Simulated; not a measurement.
Numerical settings for the lawrencium ion Lr26+, [Xe] 4f14 5d9. Calculated with a radial shooting solver on a logarithmic mesh with Libxc functionals: Dirac Kohn-Sham, PBE, spin-unpolarised, spherical densities, point nucleus; open shells fill j = l - 1/2 first. The defaults (mesh step 0.008 in ln r, mesh end at 40 bohr or more with all orbitals vanishing there, Anderson mixing 0.5 over 9 steps, residual threshold near 1e-9 with the energy settled to 1e-9 hartree or 1e-11 of itself, here a cap of 88 iterations) give E = -37532.286 hartree and 5d5/2 at -763.50 eV in 15 iterations. Run on one thread of a shared host, so times are rough (Arm Neoverse V2): 0.16 s of CPU time, 0.16 s wall, 15 iterations on 2476 mesh points. One setting is changed at a time: mesh step in ln r 0.2; mesh step in ln r 0.08; mesh step in ln r 0.05; mesh end (bohr) 2; mesh end (bohr) 1; residual threshold 0.001; residual threshold 1e-05; mixing 0.2; linear mixing, mixing 0.05; linear mixing, mixing 0.8; mixing history 20; iteration cap 8. Which runs fail to converge, and which converge to a wrong energy?

Answer. Not converged within the cap: mesh step in ln r 0.2; mesh step in ln r 0.08; linear mixing, mixing 0.05; iteration cap 8. Settings that end as converged yet miss the energy by more than 1 mhartree: mesh end (bohr) 1 (+21.3 hartree).
